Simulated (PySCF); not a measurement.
CH4Si, triplet, geometry from GFN2-xTB (a higher spin typed on purpose: for a closed-shell molecule this is an excited state); PySCF with PBE/6-31+G*.

Starting point, a job that works:

Here is a job for PySCF.
```python
from pyscf import gto, scf, dft

mol = gto.M(
    atom='''
C    -1.224263   -0.028558    0.103023
Si    0.604235   -0.020371   -0.113935
H    -1.698612    0.410994    0.967765
H    -1.909038   -0.462422   -0.604276
H     1.320439   -0.806216    0.885938
H     1.173496    1.314189   -0.272477
''',
    basis='6-31+g*',
    charge=0,
    spin=2,
    verbose=4,
)

mf = dft.UKS(mol)
mf.xc = 'pbe'
mf.kernel()
```

It converges to -329.64813 Eh.

Edit:
```diff
 mf = dft.UKS(mol)
-mf.xc = 'pbe'
+mf.xc = 'pbe,'
 mf.kernel()
```

Problem. What happens when this is run?

Solution. A comma was put behind the name, which keeps the exchange part alone. The run ends without an error, but with the wrong result: -328.84460 Eh against -329.64813 Eh for the correct input (504.2 kcal/mol). Signs: functional in use pbe, in place of pbe; <S^2> 2.01 in place of 2.00.

Edit:
```diff
 mf = dft.UKS(mol)
-mf.xc = 'pbe'
+mf.xc = 'pbe,lyp'
 mf.kernel()
```

Problem. What happens when this is run?

Solution. The correlation part of another functional was typed. The run ends without an error, but with the wrong result: -329.68266 Eh against -329.64813 Eh for the correct input (-21.67 kcal/mol). Signs: functional in use pbe,lyp in place of pbe.
